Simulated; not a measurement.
Question: Neutral actinium is in [Rn] 6d1 7s2. Calculated with a radial shooting solver on a logarithmic mesh with Libxc functionals: scalar-relativistic Kohn-Sham, r2SCAN, spin-polarised, spherical densities, finite nucleus; meta-GGA in the generalised Kohn-Sham scheme; Fermi nuclear charge, rms radius of each element as measured or else 0.836 A^(1/3) + 0.57 fm. Open shells are filled with parallel spins first. One electron is removed from 7s, 6p, 6d, 6s in turn, with full relaxation. Which removal costs least, and what does each cost?

Answer: 6d 5.144 eV; 7s 5.494 eV; 6p 24.456 eV; 6s 45.937 eV. The 6d electron leaves first.

Time and hardware: 5 timed runs behind this needed 0.37 to 5.5 s of wall time each (median 0.38 s), on one thread (processor not recorded).
